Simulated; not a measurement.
Cr12+, 12 electrons, occupied as [He] 2s2 2p5.5 3s2 4s0.5 (fractional occupations, a model configuration). Calculated with a radial shooting solver on a logarithmic mesh with Libxc functionals: Dirac Kohn-Sham, PBEsol, spin-unpolarised, spherical densities, point nucleus; open shells are shared between the two j in proportion to 2j + 1.

X-ray form factor f0, the Fourier transform of the density (f0(0) = 12):

sin(theta)/lambda (1/angstrom)  f0 (electrons)
0.05                                    11.943
0.1                                     11.778
0.15                                    11.522
0.2                                     11.199
0.25                                    10.834
0.3                                     10.450
0.4                                      9.681
0.5                                      8.956
0.6                                      8.280
0.8                                      7.065
1                                        6.034
1.25                                     4.947
1.5                                      4.013
2                                        2.615

Time and hardware: the calculation behind this needed 0.08 s on one thread of Arm Neoverse N1. The host was shared with other jobs, which can slow a run.
